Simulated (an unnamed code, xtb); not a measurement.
Species: CdH (charge 0, doublet). SMILES: [CdH]

Atoms: Cd1, H2. Bonds: Cd1-H2.

Optimised bond lengths (Å) and angles (degrees) at several levels: GFN1-xTB with xtb; GFN2-xTB with xtb; HF/def2-TZVP with the unnamed code; SVWN5/def2-TZVP with the unnamed code; B3LYP-D3(BJ)/def2-TZVP with the unnamed code; wB97X-V/def2-TZVP with the unnamed code; MP2/def2-TZVP with the unnamed code.

```json
[
 {"coordinate": "Cd1-H2", "GFN1-xTB": "1.942", "GFN2-xTB": "2.031", "HF/def2-TZVP": "(withheld)", "SVWN5/def2-TZVP": "1.764", "B3LYP-D3(BJ)/def2-TZVP": "1.799", "wB97X-V/def2-TZVP": "1.757", "MP2/def2-TZVP": "1.724"}
]
```

Problem. What belongs in the gaps?

Solution. 
- Cd1-H2, HF/def2-TZVP: 1.787
